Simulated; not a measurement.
Reactions of BrFGaHO (`[OH][Ga]([F])[Br]`).

Program: an electronic-structure code. Geometries: PBE0-D4/def2-TZVP. ΔE: electronic, gas phase. CBS: MP2 limit from def2 TZ/QZ plus the TZ coupled-cluster correction, frozen cores. This one scheme is used for every species. Functionals use def2-TZVPP. B3LYP here is the variant with VWN-RPA as its local correlation; programs differ in this. def2 core potentials past Kr. For Br, Ga, Mo, Zr outer-core shells are correlated without core-valence functions, which leaves a few kJ/mol of doubt a bond. Scalar relativity is left out up to krypton. One conformer a species, not always the lowest. Close contacts that the SMILES don't draw, and that count in the energies: Br···Al 2.67 Å in `[CH3][AlH][SiH2]Br`.

| reaction | PBE-D4 (kcal/mol) | PBE0-D4 (kcal/mol) | B3LYP-D4 (kcal/mol) |
| --- | --- | --- | --- |
| `[OH][Ga]([F])[Br]` + `[NH]=[Mo](=[NH])([OH])[Cl]` → `[OH][Ga]([Cl])[Br]` + `[NH]=[Mo](=[NH])([OH])[F]` | -6.1 | -5.9 | -5.6 |
| `[OH][Ga]([F])[Br]` + CH₃SH → `[OH][Ga]([SH])[Br]` + `CF` | 5.9 | 5.7 | 5.8 |
| `[OH][Ga]([F])[Br]` + `C[CH2][Al]([OH])[Cl]` → `[OH][Ga]([OH])[F]` + `C[CH2][Al]([Cl])[Br]` | 10.4 | 10.5 | 11.5 |
| `[OH][Ga]([F])[Br]` + `CC[Si]O` → `[OH][Ga]([OH])[Br]` + `CC[Si]F` | -1.2 | -1.5 | -2.0 |
| `[OH][Ga]([F])[Br]` + `[OH][Al]([Cl])[O][SiH3]` → `[OH][Ga]([F])[O][SiH3]` + `[OH][Al]([Cl])[Br]` | 12.5 | 12.9 | 13.9 |
| `[OH][Ga]([F])[Br]` + `[F][Zr]([F])([F])[Br]` → `[OH][Ga]([F])[F]` + `[F][Zr]([F])([Br])[Br]` | 17.1 | 16.6 | 16.5 |
| `[OH][Ga]([F])[Br]` + `[CH3][AlH][SiH2]Cl` → `[OH][Ga]([F])[Cl]` + `[CH3][AlH][SiH2]Br` | -0.2 | 0.5 | 2.0 |
| `[OH][Ga]([F])[Br]` + `FCC(F)Br` → `[OH][Ga]([Br])[Br]` + `FCC(F)F` | -12.8 | -15.1 | -13.7 |
| `[OH][Ga]([F])[Br]` + `O[SiH3]` → `[OH][Ga]([F])[O][SiH3]` + HBr | 14.4 | 14.6 | 12.9 |
| `[OH][Ga]([F])[Br]` + `CO[SiH](F)C#N` → `C[O][Ga]([OH])[Br]` + `N#C[SiH](F)F` | 0.2 | 0.4 | 0.3 |

Q: Give the CCSD(T)/CBS values in the same order. (Best estimate.)

A: the program gave: -3.8, 6.8, 9.6, -3.1, 12.2, 15.1, 1.0, -13.0, 12.5, -1.2 kcal/mol.

Largest T1 diagnostic: 0.022, for `[NH]=[Mo](=[NH])([OH])[F]`.

Wall times of runs on species here (2 to 11 atoms): PBE-D4/def2-TZVPP single point (30 runs), 0.4 to 16 s each on 2 to 4 threads; B3LYP-D4/def2-TZVPP single point (30 runs), 0.5 to 18 s each on 2 to 4 threads; PBE0-D4/def2-TZVP relaxation (30 runs), 2.5 s to 7.7 min each on 2 to 4 threads, plus one NVIDIA H100 GPU for one of the runs; PBE0-D4/def2-TZVP vibrational analysis (28 runs), 3.5 s to 9.2 min each on 2 to 4 threads, plus one NVIDIA H100 GPU for one of the runs. They ran on various AMD EPYC, Arm Neoverse and Intel Xeon processors (where recorded). Some hosts and some GPUs were shared, so the times are rough. The program was a development build.
